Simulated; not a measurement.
Results of a calculation; reference values are marked as such.
Polarisability of neutral francium, [Rn] 7s1, at imaginary frequency. Level of theory: scalar-relativistic Kohn-Sham, LDA (Slater exchange, Perdew-Wang correlation), spin-unpolarised, spherical densities, finite nucleus; Fermi nuclear charge, rms radius 5.6951 fm (a radial shooting solver on a logarithmic mesh with Libxc functionals). Response by self-consistent Sternheimer equations with the Hartree and adiabatic LDA kernel, the relativistic mass of each level held fixed and spin-orbit coupling left out.

| w (hartree) | alpha1(iw) (bohr^3) | alpha2(iw) (bohr^5) |
|---|---|---|
| 0.00266 | 288.1 | 9839 |
| 0.0143 | 275.7 | 9492 |
| 0.0360 | 223.1 | 7948 |
| 0.0697 | 142.3 | 5279 |
| 0.118 | 80.77 | 2952 |
| 0.186 | 47.55 | 1563 |
| 0.280 | 30.49 | 834.1 |
| 0.413 | 20.59 | 455.4 |
| 0.605 | 13.80 | 250.9 |
| 0.892 | 8.762 | 135.2 |
| 1.35 | 5.162 | 68.40 |
| 2.12 | 2.795 | 31.11 |
| 3.59 | 1.330 | 12.01 |
| 6.94 | 0.4867 | 3.536 |
| 17.5 | 0.1110 | 0.5995 |

Static values: alpha1 = 288.6 bohr^3 (42.77 angstrom^3; uncoupled 367.8), alpha2 = 9852 bohr^5, alpha3 = 357500 bohr^7. C6 = 4605, C8 = 796300, triple-dipole C9 = 929300 atomic units. One-pole (London) frequency 4 C6 / (3 alpha1^2) = 0.074 hartree, against 0.086 for minus the highest occupied eigenvalue. Recommended static value: 317.8 bohr^3 (Schwerdtfeger and Nagle, 2023 table).

Beside tabulated values, note that spin-unpolarised runs miss the spin-polarisation part of the exchange energy of open shells.

Run time: the calculation behind this took 1.9 s of wall time on one thread (processor not recorded).
